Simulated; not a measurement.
Am XXVII, configuration [Xe] 4f14 5d1. Calculated with a radial shooting solver on a logarithmic mesh with Libxc functionals: scalar-relativistic Kohn-Sham, exchange-only LDA, spin-polarised, spherical densities, point nucleus; open shells are filled with parallel spins first (spin-orbit coupling, left out, can overturn this in heavy ions). Some entries of the table are withheld. Estimate them.

| orbital | occ. | eigenvalue (eV) | <1/r> (bohr^-1) |
|---|---|---|---|
| 1s up | 1 | -126248.9 | 130.6 |
| 1s down | 1 | -126248.9 | 130.6 |
| 2s up | 1 | -24449.59 | 30.77 |
| 2s down | 1 | -24449.27 | 30.77 |
| 2p up | 3 | -20183.68 | 25.16 |
| 2p down | 3 | -20183.40 | 25.16 |
| 3s up | 1 | -6730.355 | 11.31 |
| 3s down | 1 | -6730.176 | 11.31 |
| 3p up | 3 | -5555.847 | 9.744 |
| 3p down | 3 | -5555.659 | 9.744 |
| 3d up | 5 | -4593.451 | 9.009 |
| 3d down | 5 | -4593.194 | 9.009 |
| 4s up | 1 | -2222.514 | 4.968 |
| 4s down | 1 | -2222.190 | 4.968 |
| 4p up | 3 | -1837.103 | 4.335 |
| 4p down | 3 | -1836.766 | 4.335 |
| 4d up | 5 | -1469.769 | 3.928 |
| 4d down | 5 | -1469.373 | 3.929 |
| 4f up | 7 | -1088.234 | 3.606 |
| 4f down | 7 | -1087.822 | 3.607 |
| 5s up | 1 | -961.5437 | 2.392 |
| 5s down | 1 | -959.8896 | 2.395 |
| 5p up | 3 | -827.3898 | (1) |
| 5p down | 3 | -825.4992 | (2) |
| 5d up | 1 | -688.2419 | 1.894 |
| 5d down | 0 | -686.2303 | 1.895 |

Answer. 
(1) 5p up <1/r> (bohr^-1): 2.118
(2) 5p down <1/r> (bohr^-1): 2.120

Time and hardware: the calculation behind this took 0.29 s on one thread (processor not recorded).
